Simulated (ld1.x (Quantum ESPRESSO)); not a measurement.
**chromium (Cr): PAW pseudisation with LDA (PZ), scalar-relativistic reference atom.**

Cr, PAW, made with ld1.x (Quantum ESPRESSO) 7.5 (LDA (PZ), scalar-relativistic). Core [Ar], reference 3d5 4s1 4p0. Waves: 4s (bound): rcut 2.05, rcutus 2.85 bohr; 4s channel at 0.05 Ry: rcut 2.05, rcutus 2.85 bohr; 4p (bound, empty): rcut 3.20, rcutus 3.55 bohr; 4p channel at 3 Ry: rcut 3.20, rcutus 3.55 bohr; 3d (bound): rcut 1.45, rcutus 1.70 bohr; 3d channel at 0.2 Ry: rcut 1.45, rcutus 1.70 bohr; 4f channel at 0.4 Ry: rcut 3.05, rcutus 4.00 bohr. Local part: all-electron potential smoothed inside 3.65 bohr (lloc = -2). Core correction: Bessel-smoothed model core inside 1.80 bohr. Augmentation charge: PSQ, inside the norm-conserving radii.

Results:

| Item | Value |
| --- | --- |
| Cutoffs needed | 35 Ry and 55 Ry (the cutoffs (Ry, on a coarse ladder) from which the occupation-weighted sum of valence levels, in a spherical-Bessel basis at the reference potential, stays within 10 and 1 mRy of its value at 400 Ry) |
| Ghost test | ghost state, extra bound levels that the all-electron valence spectrum of the same l lacks: s at -130.3 eV; a true bound ghost makes a file unfit for plane-wave use (spherical-Bessel basis up to 400 Ry, 20 bohr box) |
| Largest excitation error | -3950 meV (all-electron minus pseudo) for 3d2 4s0 4p0, out of 7 test configurations |
| Lowest eigenvalue of the overlap operator | 0.04 (s channel) |
| Density cutoff estimated by the generator | 213 Ry |

Generation and tests took about 4 s on one core of a shared server CPU.
